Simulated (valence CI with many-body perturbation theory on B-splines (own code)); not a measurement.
Values are calculated unless marked as measured or tabulated.
# Level structure of Ts67+

Method: valence CI with perturbative core correlation (CI+MBPT): four valence electrons over a frozen Dirac-Fock core [Kr] 4d10, radial functions for each j: 7 s, 7 p, 7 d, 7 f, 4 g, 2 h, with the one-electron correlation potential Σ1 (screened to all orders), the two-electron term Σ2, the three-electron term Σ3, Breit, model QED; selected single and double excitations, second order for the rest, scaled by the run's own slope (own B-spline code, finite nucleus).

The last digits are not significant, and no measured levels were compared; by estimate large intervals hold to a few tenths of a per cent, small ones and those within an open d or f shell to about a per cent. The list stops below the first excitations out of the core. The start configuration was taken from a lighter ion of the sequence.

Levels 91 to 107 of 107, with energies above the lowest level, (4f5/2^4) J=4. "Leading %" is the weight of the configuration and term that name the level; weights of strongly mixed levels are sums over their largest components and can fall short. In the jj column 3d3/2^4 stands for four electrons in 3d with j = 3/2.

```tsv
No.	Configuration	Term	J	E (cm⁻¹)	Leading %	Second component	g	Leading jj
91	4f⁴	¹F	3	1551800	49	20 % 4f⁴ ³D	1.026	4f5/2 4f7/2^3 (98 %)
92	4f⁴	³G	5	1554400	42	29 % 4f⁴ ³H	1.061	4f5/2 4f7/2^3 (98 %)
93	4f⁴	¹G	4	1636600	51	25 % 4f⁴ ³F	1.055	4f5/2 4f7/2^3 (92 %)
94	4f⁴	³F	3	1647600	65	17 % 4f⁴ ³D	1.073	4f5/2 4f7/2^3 (100 %)
95	4f⁴	¹I	6	1649100	58	23 % 4f⁴ ³H	1.023	4f5/2 4f7/2^3 (98 %)
96	4f⁴	³H	5	1673300	52	43 % 4f⁴ ¹H	1.013	4f5/2 4f7/2^3 (98 %)
97	4f⁴	³P	1	1687400	80	17 % 4f⁴ ³D	1.318	4f5/2 4f7/2^3 (99 %)
98	4f⁴	¹S	0	1694600	71	25 % 4f⁴ ³P		4f5/2 4f7/2^3 (77 %)
99	4f⁴	¹D	2	1707800	56	24 % 4f⁴ ³P	1.106	4f5/2 4f7/2^3 (85 %)
100	4f⁴	³K	8	1787000	47	26 % 4f⁴ ⁵I	1.110	4f7/2^4 (99 %)
101	4f⁴	³G	5	1865100	40	21 % 4f⁴ ¹H	1.106	4f7/2^4 (97 %)
102	4f⁴	¹D	2	1868700	27	26 % 4f⁴ ³D	1.111	4f7/2^4 (98 %)
103	4f⁴	³H	6	1941700	49	18 % 4f⁴ ¹I	1.112	4f7/2^4 (97 %)
104	4f⁴	³F	4	1954000	41	24 % 4f⁴ ¹G	1.130	4f7/2^4 (98 %)
105	4f⁴	³F	4	1963900	32	26 % 4f⁴ ¹G	1.080	4f7/2^4 (94 %)
106	4f⁴	¹D	2	2043000	32	23 % 4f⁴ ³D	1.094	4f7/2^4 (94 %)
107	4f⁴	³P	0	2190600	55	41 % 4f⁴ ¹S		4f7/2^4 (93 %)
```

Where two levels of one J and parity lie close, their mixing, g and order are uncertain.

The calculation behind this took 84 s (wall time) on one thread of Intel Xeon at 2.3 GHz. The host was shared with other jobs, which can slow a run.
